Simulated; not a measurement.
Numerical settings for neutral plutonium, [Rn] 5f6 7s2. Method: scalar-relativistic Kohn-Sham, PBEsol, spin-unpolarised, spherical densities, finite nucleus; Fermi nuclear charge, rms radius 5.8948 fm; computed with a radial shooting solver on a logarithmic mesh with Libxc functionals. The defaults (mesh step 0.008 in ln r, mesh end at 40 bohr or more with all orbitals vanishing there, Anderson mixing 0.5 over 9 steps, residual threshold near 1e-9 with the energy settled to 1e-9 hartree or 1e-11 of itself, here a cap of 53 iterations) give E = -29542.067 hartree and 5f at -2.015 eV in 16 iterations. Times are rough (one thread of a shared host). Changes against that run (0 stands for a change within the tolerance of the run):

[
 {"setting": "mesh step in ln r 0.003", "iterations": "17", "converged": "yes", "E (mhartree)": "0", "e(5f) (meV)": "0", "CPU (s)": "0.7"},
 {"setting": "mesh step in ln r 0.08", "iterations": "4", "converged": "no", "E (mhartree)": "diverged", "e(5f) (meV)": "-", "CPU (s)": "0.02"},
 {"setting": "mesh step in ln r 0.02", "iterations": "16", "converged": "yes", "E (mhartree)": "+0.00271", "e(5f) (meV)": "0", "CPU (s)": "0.09"},
 {"setting": "residual threshold 1e-13", "iterations": "25", "converged": "yes", "E (mhartree)": "0", "e(5f) (meV)": "0", "CPU (s)": "0.24"},
 {"setting": "residual threshold 0.1", "iterations": "10", "converged": "yes", "E (mhartree)": "0", "e(5f) (meV)": "+1.26", "CPU (s)": "0.15"},
 {"setting": "mixing 0.05", "iterations": "52", "converged": "yes", "E (mhartree)": "0", "e(5f) (meV)": "0", "CPU (s)": "0.67"},
 {"setting": "linear mixing, mixing 0.2", "iterations": "53", "converged": "no", "E (mhartree)": "-0.00828", "e(5f) (meV)": "+0.00522", "CPU (s)": "0.64"},
 {"setting": "linear mixing, mixing 0.5", "iterations": "34", "converged": "yes", "E (mhartree)": "0", "e(5f) (meV)": "0", "CPU (s)": "0.45"},
 {"setting": "mixing history 2", "iterations": "27", "converged": "yes", "E (mhartree)": "0", "e(5f) (meV)": "0", "CPU (s)": "0.32"},
 {"setting": "iteration cap 5", "iterations": "5", "converged": "no", "E (mhartree)": "+9.62", "e(5f) (meV)": "-352", "CPU (s)": "0.09"}
]

No run marked as converged misses the energy by more than 1 mhartree. A mesh that ends early acts as a hard wall.

Hardware for the timed runs behind this: one thread of Intel Xeon Platinum 8488C. The machines were shared with other jobs.
